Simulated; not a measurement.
All-electron atom: Am84+ in [Ne] 3s1.

Calculated with a radial shooting solver on a logarithmic mesh with Libxc functionals: Dirac Kohn-Sham, PBE, spin-unpolarised, spherical densities, finite nucleus; Fermi nuclear charge, rms radius 5.9048 fm.

Energy parts (hartree):
total: -20086.7335
kinetic: 26659.8078
electron-nucleus: -47779.0094
Hartree: 1235.0341
exchange-correlation: -202.5660

Orbitals (lengths in bohr, moments of r in powers of bohr; <r^-3> diverges for s and p1/2; r(max) is where P^2 peaks):
orbital  occ.  eigenvalue (hartree)  <1/r>    r(max)  <r^-3>
1s1/2       2             -4922.252  129.9  0.007660       -
2s1/2       2             -1175.998  33.54   0.04591       -
2p1/2       2             -1151.979  33.48   0.03237       -
2p3/2       4             -981.6955  24.02   0.04152   41170
3s1/2       1             -482.9513  13.26    0.1243       -

The highest occupied level is 3s1/2 at -13141.8 eV. The electron density at the nucleus is 7.672e+06 e/bohr^3. Summed over all electrons, <r^2> = 0.04494 bohr^2, which gives a Langevin (diamagnetic) susceptibility term of -0.0356 x 10^-6 cm^3/mol. The density falls to 0.001 e/bohr^3 at r = 0.38 bohr. For comparison, the ionisation energy in NIST's Atomic Spectra Database is 13190 eV (theoretical). In exact Kohn-Sham theory the highest level is minus the ionisation energy; the functional's error, spin-orbit coupling or QED terms that a run lacks, the filling of open shells and the uncertainty of a tabulated value can all part the two.

Beside tabulated values, note that spin-unpolarised runs miss the spin-polarisation part of the exchange energy of open shells.

The run behind this took 0.03 s (wall time) on one thread (processor not recorded).
